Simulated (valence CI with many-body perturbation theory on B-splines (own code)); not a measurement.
**E1 transitions of Og85+**

Method: relativistic CI+MBPT: five valence electrons over a frozen Dirac-Fock core [Ar] 3d10, a basis of 9 s, 9 p, 8 d, 6 f, 3 g, 1 h functions for each j, with the one-electron correlation potential Σ1 (screened to all orders), the two-electron term Σ2, the three-electron term Σ3, Breit, model QED; selected single and double excitations, second order for the rest (own B-spline code, finite nucleus).

The last digits are not significant, and no measured levels were compared; by estimate large intervals hold to a few tenths of a per cent, small ones and those within an open d or f shell to about a per cent. Among the levels kept, up to 640 cm⁻¹ of a level comes from second order outside the variational space, and about a tenth of that is noise between levels of different J, which matters for small intervals. The start configuration was taken from a lighter ion of the sequence.

Lines 101 to 150 of 252 in falling wavelength, among levels below 2259.6 eV, chosen from the strongest by gf and those to the six lowest levels. Wavelengths and rates use the calculated energies. Electric multipoles are in the length gauge, E1 and E2 with the static RPA response of the core. Weak lines are less certain than strong ones. Lines between different terms over intervals too small for the method are left out, as are lines whose strength nearly cancels. The highest levels of a list are the least certain.

Levels are named by their leading jj configuration (3d3/2^4 stands for four electrons in 3d with j = 3/2), which in mixed levels can hold well under half, so a name can repeat and another be missing. Letters in brackets count levels of one name in rising energy.

```tsv
λ vac (Å)	Upper	Lower	A (s⁻¹)	S (a.u.)
22.58	(4s^2 4p1/2 4p3/2 4d5/2) J=5/2 [a]	(4s^2 4p1/2 4p3/2^2) J=5/2	1.55e+12	5.27e-02
22.42	(4s^2 4p1/2 4d3/2 4d5/2) J=7/2 [a]	(4s^2 4p1/2 4p3/2 4d3/2) J=5/2 [a]	5.94e+11	2.64e-02
22.38	(4s^2 4p1/2 4p3/2 4f5/2) J=3/2 [b]	(4s^2 4p1/2 4p3/2 4d3/2) J=3/2 [b]	1.51e+12	3.34e-02
22.37	(4s^2 4p1/2 4d3/2 4d5/2) J=5/2 [a]	(4s^2 4p1/2 4p3/2 4d3/2) J=3/2 [a]	4.94e+11	1.64e-02
22.37	(4s^2 4p1/2 4p3/2 4d5/2) J=3/2 [a]	(4s^2 4p1/2 4p3/2^2) J=3/2	1.92e+12	4.24e-02
22.33	(4s 4p1/2^2 4p3/2 4d5/2) J=5/2 [a]	(4s 4p1/2^2 4p3/2^2) J=5/2	2.09e+12	6.90e-02
22.28	(4s 4p1/2^2 4p3/2 4d5/2) J=1/2	(4s 4p1/2^2 4p3/2^2) J=3/2	2.59e+11	2.82e-03
22.28	(4s^2 4p1/2 4d3/2 4d5/2) J=5/2 [a]	(4s^2 4p1/2 4p3/2 4d3/2) J=5/2 [a]	1.48e+12	4.84e-02
22.23	(4s^2 4p1/2 4p3/2 4f5/2) J=1/2	(4s^2 4p1/2 4p3/2 4d3/2) J=1/2 [b]	1.51e+12	1.64e-02
22.23	(4s 4p1/2^2 4p3/2 4d5/2) J=1/2	(4s 4p1/2^2 4p3/2^2) J=1/2	3.10e+12	3.37e-02
22.22	(4s^2 4p1/2 4p3/2 4d5/2) J=5/2 [a]	(4s^2 4p1/2 4p3/2^2) J=3/2	5.05e+11	1.64e-02
22.20	(4s^2 4p1/2^2 4d5/2) J=5/2	(4s^2 4p1/2^2 4p3/2) J=3/2	3.01e+12	9.74e-02
22.16	(4s^2 4p1/2 4p3/2 4f5/2) J=1/2	(4s^2 4p1/2 4p3/2 4d3/2) J=3/2 [b]	3.30e+11	3.55e-03
22.14	(4s 4p1/2^2 4p3/2 4d5/2) J=3/2 [b]	(4s 4p1/2^2 4p3/2^2) J=3/2	3.73e+11	7.98e-03
22.11	(4s^2 4p1/2 4d3/2 4d5/2) J=3/2 [a]	(4s^2 4p1/2 4p3/2 4d3/2) J=1/2 [a]	6.40e+11	1.37e-02
22.11	(4s^2 4p1/2 4p3/2 4d5/2) J=3/2 [b]	(4s^2 4p1/2 4p3/2^2) J=1/2	2.97e+12	6.33e-02
22.10	(4s^2 4p1/2 4d3/2 4d5/2) J=5/2 [b]	(4s^2 4p1/2 4p3/2 4d3/2) J=3/2 [b]	3.75e+12	1.20e-01
22.10	(4s^2 4p1/2 4d3/2 4d5/2) J=3/2 [a]	(4s^2 4p1/2 4p3/2 4d3/2) J=3/2 [a]	1.99e+12	4.23e-02
22.08	(4s 4p1/2^2 4p3/2 4d5/2) J=3/2 [b]	(4s 4p1/2^2 4p3/2^2) J=1/2	2.50e+12	5.32e-02
22.08	(4s^2 4p1/2 4d3/2 4d5/2) J=3/2 [b]	(4s^2 4p1/2 4p3/2 4d3/2) J=1/2 [b]	2.98e+12	6.34e-02
22.05	(4s^2 4p1/2 4p3/2 4d5/2) J=1/2	(4s^2 4p1/2 4p3/2^2) J=1/2	3.51e+12	3.72e-02
22.01	(4s^2 4p1/2 4d3/2 4d5/2) J=3/2 [a]	(4s^2 4p1/2 4p3/2 4d3/2) J=5/2 [a]	3.46e+11	7.29e-03
22.01	(4s^2 4p1/2 4d3/2 4d5/2) J=3/2 [b]	(4s^2 4p1/2 4p3/2 4d3/2) J=3/2 [b]	1.39e+11	2.92e-03
21.99	(4s 4p1/2^2 4p3/2 4d5/2) J=7/2 [a]	(4s 4p1/2^2 4p3/2^2) J=5/2	2.75e+12	1.16e-01
21.98	(4s^2 4p1/2 4d3/2 4d5/2) J=1/2	(4s^2 4p1/2 4p3/2 4d3/2) J=1/2 [a]	2.72e+12	2.85e-02
21.97	(4s^2 4p1/2 4d3/2 4d5/2) J=1/2	(4s^2 4p1/2 4p3/2 4d3/2) J=3/2 [a]	7.30e+11	7.65e-03
21.95	(4s 4p1/2^2 4p3/2 4d5/2) J=5/2 [b]	(4s 4p1/2^2 4p3/2^2) J=3/2	4.88e+12	1.53e-01
21.94	(4s^2 4p1/2 4p3/2 4d5/2) J=5/2 [b]	(4s^2 4p1/2 4p3/2^2) J=5/2	8.50e+11	2.66e-02
21.86	(4s 4p1/2^2 4p3/2 4d5/2) J=3/2 [a]	(4s 4p1/2^2 4p3/2^2) J=5/2	4.21e+11	8.68e-03
21.86	(4s^2 4p1/2 4d3/2 4d5/2) J=3/2 [b]	(4s^2 4p1/2 4p3/2 4d3/2) J=5/2 [b]	9.81e+10	2.02e-03
21.78	(4s^2 4p1/2 4p3/2 4d5/2) J=7/2 [b]	(4s^2 4p1/2 4p3/2^2) J=5/2	5.17e+12	2.11e-01
21.67	(4s^2 4p1/2 4p3/2 4f5/2) J=7/2 [b]	(4s^2 4p1/2 4p3/2 4d3/2) J=7/2	1.57e+11	6.29e-03
21.60	(4s^2 4p1/2 4p3/2 4d5/2) J=5/2 [b]	(4s^2 4p1/2 4p3/2^2) J=3/2	5.06e+12	1.51e-01
21.58	(4s^2 4p1/2 4p3/2 4d5/2) J=3/2 [b]	(4s^2 4p1/2 4p3/2^2) J=5/2	3.56e+11	7.07e-03
21.55	(4s 4p1/2^2 4p3/2 4d5/2) J=7/2 [b]	(4s 4p1/2^2 4p3/2^2) J=5/2	2.17e+12	8.59e-02
21.55	(4s^2 4p1/2^2 4f5/2) J=5/2	(4s^2 4p1/2^2 4d3/2) J=3/2	2.23e+12	6.59e-02
21.49	(4s^2 4p1/2 4d3/2 4d5/2) J=7/2 [b]	(4s^2 4p1/2 4p3/2 4d3/2) J=5/2 [b]	5.28e+12	2.07e-01
21.48	(4s^2 4p1/2 4p3/2 4f5/2) J=5/2 [a]	(4s^2 4p1/2 4p3/2 4d3/2) J=3/2 [a]	3.10e+12	9.10e-02
21.42	(4s^2 4p1/2 4p3/2 4f5/2) J=3/2 [a]	(4s^2 4p1/2 4p3/2 4d3/2) J=1/2 [a]	2.13e+12	4.13e-02
21.41	(4s^2 4p1/2 4p3/2 4f5/2) J=7/2 [a]	(4s^2 4p1/2 4p3/2 4d3/2) J=5/2 [a]	3.61e+12	1.40e-01
21.40	(4s^2 4p1/2 4p3/2 4f5/2) J=3/2 [a]	(4s^2 4p1/2 4p3/2 4d3/2) J=3/2 [a]	1.90e+11	3.69e-03
21.29	(4s^2 4p1/2 4p3/2 4f5/2) J=7/2 [b]	(4s^2 4p1/2 4p3/2 4d3/2) J=5/2 [a]	1.49e+11	5.68e-03
21.26	(4s^2 4p1/2 4p3/2 4d5/2) J=3/2 [b]	(4s^2 4p1/2 4p3/2^2) J=3/2	2.72e+09	5.16e-05
21.20	(4s^2 4p1/2 4p3/2 4d5/2) J=1/2	(4s^2 4p1/2 4p3/2^2) J=3/2	3.34e+11	3.15e-03
21.20	(4s^2 4p1/2 4p3/2 4f5/2) J=5/2 [b]	(4s^2 4p1/2 4p3/2 4d3/2) J=5/2 [a]	4.33e+11	1.22e-02
21.05	(4s^2 4p1/2 4p3/2 4f5/2) J=9/2	(4s^2 4p1/2 4p3/2 4d3/2) J=7/2	5.29e+12	2.44e-01
20.99	(4s 4p1/2^2 4p3/2 4d5/2) J=3/2 [b]	(4s 4p1/2^2 4p3/2^2) J=5/2	1.16e+11	2.11e-03
20.84	(4s^2 4p1/2 4p3/2 4f5/2) J=3/2 [b]	(4s^2 4p1/2 4p3/2 4d3/2) J=3/2 [a]	3.11e+11	5.55e-03
20.83	(4s 4p1/2^2 4p3/2 4d5/2) J=5/2 [b]	(4s 4p1/2^2 4p3/2^2) J=5/2	1.73e+11	4.63e-03
20.53	(4s^2 4p1/2 4d3/2 4d5/2) J=5/2 [b]	(4s^2 4p1/2 4p3/2 4d3/2) J=5/2 [a]	1.01e+11	2.58e-03
```

Time and hardware: the run behind this took 6.9 min of wall time on one thread of Arm Neoverse N1. The host was shared, so the time is rough.
